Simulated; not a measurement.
`C[SiH](F)F` + `CCCC(=O)O` → `CCCC(=O)OC` + `F[SiH2]F`  (substitution at a C–Si bond)

Isolated molecules relaxed with PBE0-D4/def2-TZVP; ΔE leaves out vibrations. CBS: MP2 limit from def2 TZ/QZ plus the TZ coupled-cluster correction, frozen cores. This one scheme is used for every species. DFT in def2-TZVPP. B3LYP here is the variant with VWN-RPA as its local correlation; programs differ in this. Each species was taken in one conformer, which may not be the lowest.

```tsv
level	ΔE (kcal/mol)	difference from CCSD(T)/CBS
PBE-D4	23.9	0.5
r2SCAN-D4	24.2	0.8
PBE0-D4	24.2	0.8
B3LYP-D4	22.6	-0.8
ωB97X-V	22.7	-0.7
ωB97M-V	24.0	0.6
B2PLYP	22.6	-0.8
PBE	23.6	0.2
r2SCAN	24.2	0.8
B3LYP	22.1	-1.3
HF/def2-TZVPP	20.3	-3.1
MP2/def2-TZVPP	24.0	0.6
CCSD(T)/def2-TZVPP	22.8	-0.6
HF/def2-QZVPP	20.1	-3.3
HF/CBS(def2)	20.1	-3.3
CCSD/CBS(def2)	23.4	0.0
CCSD(T)/CBS	23.4	0
```

Largest T1 diagnostic among the species: 0.013.

In def2-TZVPP, CCSD(T) changes the Hartree–Fock value by +2.4 kcal/mol (the triples alone add +0.0 kcal/mol) and MP2 changes it by +3.7 kcal/mol.

CCSD(T)/CBS has its own doubt, a few kJ/mol and more with outer-core shells, so smaller differences from it don't rank the levels.

Wall-clock times of runs on species here (5 to 17 atoms): PBE-D4/def2-TZVPP single point (4 runs), 0.55 to 3.8 s each on 2 to 4 threads, plus one NVIDIA H100 GPU for 2 of the runs; PBE0-D4/def2-TZVP vibrational analysis (2 runs), 4.1 s to 2.1 min each on 2 to 4 threads. They ran on AMD EPYC 7R13 or Arm Neoverse V2. The hosts and some GPUs were shared, and the program was a development build.
